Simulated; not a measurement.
Consider the ligand exchange at the Al–O bond: `[CH3][Al]([CH3])[O]BCl` + `OB(O)O` → `[CH3][Al]([CH3])[O]B(O)O` + `OBCl`.

Gas-phase electronic energies from the program, PBE0-D4/def2-TZVP geometries. CCSD(T)/CBS is the MP2 limit (def2-TZVPP, def2-QZVPP) plus CCSD(T) − MP2 in def2-TZVPP, frozen cores. This one scheme is used for every species. Functionals use def2-TZVPP. One conformer a species, not always the lowest. Close contacts that the SMILES don't draw, and that count in the energies: Cl···Al 2.55 Å in `[CH3][Al]([CH3])[O]BCl`.

`[CH3][Al]([CH3])[O]BCl`:

```xyz
13

C    -1.137   -0.914    1.362
Al   -0.185    0.031   -0.044
C    -0.259   -0.356   -1.947
O     0.302    1.715    0.370
B     1.560    1.677    0.697
Cl    2.284   -0.048    0.597
H    -1.032   -1.998    1.260
H    -2.209   -0.693    1.323
H    -0.784   -0.636    2.358
H     0.501    0.193   -2.509
H    -0.118   -1.422   -2.146
H    -1.234   -0.081   -2.363
H     2.312    2.532    1.041
```

`OB(O)O`:

Z-matrix (Å, degrees):
```
B
O 1 1.366
O 1 1.366 2 120.0
O 1 1.366 2 120.0 3 180.0
H 2 0.960 1 112.2 3 -0.0
H 3 0.960 1 112.2 2 180.0
H 4 0.960 1 112.2 2 0.0
```

`[CH3][Al]([CH3])[O]B(O)O`:

Cartesian coordinates in Å:
```
C -0.455 -2.063 0.381
Al 0.615 -0.469 0.077
C 2.516 -0.416 -0.333
O -0.138 1.057 0.263
B -1.317 1.637 -0.050
O -1.730 2.815 0.524
O -2.139 1.051 -0.981
H 0.000 -2.965 -0.036
H -0.594 -2.238 1.454
H -1.452 -1.946 -0.053
H 2.995 -1.395 -0.248
H 3.043 0.279 0.328
H 2.679 -0.057 -1.354
H -1.083 3.146 1.150
H -2.940 1.561 -1.121
```

`OBCl`:

Cartesian coordinates in Å:
```
O 1.052 -0.141 0.031
B -0.278 -0.305 0.048
Cl -1.368 1.065 -0.186
H 1.330 0.769 -0.117
H -0.737 -1.387 0.224
```

Problem. Is it downhill or uphill in electronic energy at CCSD(T)/CBS, and by how much? (Best estimate.)

Solution. Computed: Uphill: ΔE = +13.9 kJ/mol.

Problem. What do these levels give: PBE0-D4, PBE0, HF/def2-TZVPP, SCS-MP2/def2-TZVPP, HF/CBS(def2), CCSD/CBS(def2)? (Best estimate.)

Solution. The calculation gave: PBE0-D4 14.7, PBE0 11.8, HF/def2-TZVPP -4.8, SCS-MP2/def2-TZVPP 10.9, HF/CBS(def2) -4.2, CCSD/CBS(def2) 10.4 kJ/mol.

Largest T1 diagnostic among the species: 0.012.

In def2-TZVPP, CCSD(T) changes the Hartree–Fock value by +16.9 kJ/mol (the triples alone add +3.5 kJ/mol) and MP2 changes it by +19.1 kJ/mol. The D4 term adds +5.7 kJ/mol with B3LYP and +3.0 kJ/mol with PBE0; it sums over pairs of atoms, weighted by their polarisabilities, and B3LYP, whose exchange is more repulsive, gets the larger term.

B3LYP here is the variant with VWN-RPA as its local correlation; programs differ in this.

Wall-clock times of runs on species here (5 to 15 atoms): PBE0-D4/def2-TZVPP single point (4 runs), 0.95 to 2.2 s each on 2 threads, plus one NVIDIA H100 GPU for 2 of the runs; MP2/def2-QZVPP single point (2 runs), 3.3 to 4 s each on one NVIDIA H100 GPU, with 2 threads; CCSD(T)/def2-TZVPP single point (4 runs), 3.5 to 8 s each on 2 threads, plus one NVIDIA H100 GPU for 3 of the runs; PBE0-D4/def2-TZVP relaxation (4 runs), 8.5 s to 2.2 min each on 2 threads, plus one NVIDIA H100 GPU for 2 of the runs; PBE0-D4/def2-TZVP vibrational analysis, 42 s on 2 threads; CCSD(T)/def2-QZVPP single point (2 runs), 11 s to 4.8 min each on 2 threads, plus one NVIDIA H100 GPU for one of the runs. The processor was AMD EPYC 7R13 (where recorded). Some hosts and some GPUs were shared with other jobs. The program was a development build.
